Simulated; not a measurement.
Reactions of `CC(C)[O][AlH2]`.

Isolated molecules relaxed with PBE0-D4/def2-TZVP; ΔE leaves out vibrations. CCSD(T)/CBS adds triple-zeta CCSD(T) − MP2 to the extrapolated MP2 energy (def2 sets, frozen cores). This one scheme is used for every species. Open shells (•) are unrestricted, without spin–orbit coupling. Elements past krypton have def2 core potentials. For Sb outer-core shells are correlated without core-valence functions, which leaves a few kJ/mol of doubt a bond. Each species was taken in one conformer, which may not be the lowest.

Order these by ΔE at CCSD(T)/CBS, lowest first. (Estimate.)
A. `CC(C)[O][AlH2]` + `O[Si](F)(Cl)Cl` → `CO[Si](F)(Cl)Cl` + `CC[O][AlH2]`
B. `CC(C)[O][AlH2]` + H₂ → `CC[O][AlH2]` + CH₄
C. `CC(C)[O][AlH2]` + H₂O → `CC(O)[O][AlH2]` + CH₄
D. `CC(C)[O][AlH2]` → `CC[O][AlH2]` + `[CH2]` (triplet)
E. `CC(C)[O][AlH2]` + `[SbH3]` → `[CH3][SbH2]` + `CC[O][AlH2]`
F. `CC(C)[O][AlH2]` → `C[CH]([AlH2])CO`
G. `CC(C)[O][AlH2]` → `C[CH]C`• + `[O][AlH2]`•
H. `CC(C)[O][AlH2]` → `CO[CH2][AlH][CH3]`

B (-0.56 eV), E (-0.07 eV), C (+0.06 eV), A (+0.69 eV), F (+1.81 eV), H (+1.93 eV), G (+4.45 eV), D (+4.66 eV).

Largest T1 diagnostic: 0.018, for `[O][AlH2]`•.

Wall times of runs on species here (2 to 14 atoms): PBE0-D4/def2-TZVP relaxation (15 runs), 0.15 to 75 s each; PBE0-D4/def2-TZVP vibrational analysis (14 runs), 0.15 s to 4.1 min each. They ran on 2 to 4 threads of various AMD EPYC and Arm Neoverse processors (where recorded). Some hosts were shared, so the times are rough. The program was a development build.
